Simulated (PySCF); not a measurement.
A GIAO shielding run with PySCF (density fitting, non-relativistic, gas phase) on `C[Si](C)(C)N1CCCN1`, C6H16N2Si:

```
$ OMP_NUM_THREADS=1 python probes_run.py task.json out

{"job": {"kind": "nmr", "xc": "PBE0", "basis": "pcSseg-1"}, "charge": 0, "multiplicity": 1}
C     -1.911431     1.158790    -1.395701
Si    -1.124179     0.117065    -0.017374
C     -1.241348    -1.740768    -0.473491
C     -1.985899     0.384125     1.661144
N      0.482328     0.760020     0.169363
C      1.412099     0.350416     1.207230
C      2.440258    -0.546825     0.490376
C      2.166161    -0.246397    -1.001941
N      1.242662     0.884475    -1.024380
H     -2.905579     0.796830    -1.635104
H     -1.312947     1.119454    -2.298794
H     -1.998619     2.199656    -1.103944
H     -0.692179    -2.360732     0.230679
H     -0.832998    -1.927137    -1.462901
H     -2.270219    -2.087992    -0.476994
H     -3.058363     0.253881     1.564107
H     -1.808113     1.385125     2.039812
H     -1.641403    -0.319573     2.412526
H      1.906211     1.243071     1.614163
H      0.889301    -0.155485     2.014323
H      2.272451    -1.598555     0.713908
H      3.460023    -0.290439     0.773997
H      3.069007    -0.018900    -1.567441
H      1.658313    -1.091593    -1.472347
H      1.773527     1.755633    -0.952079
```

Hardware: 1 thread of an Arm Neoverse V1, shared host. The job also computes population analyses, field gradients, ring-centre shieldings.

(1) How large is the calculation?

(2) How long does it take, and how much memory does it need?

## Answers

(1) 80 electrons, 240 basis functions and 1255 auxiliary functions.

(2) 72 s of wall time, with 13 SCF cycles and 4 response iterations; peak memory 1.1 GiB. Times on a shared host scatter by some tens of per cent.
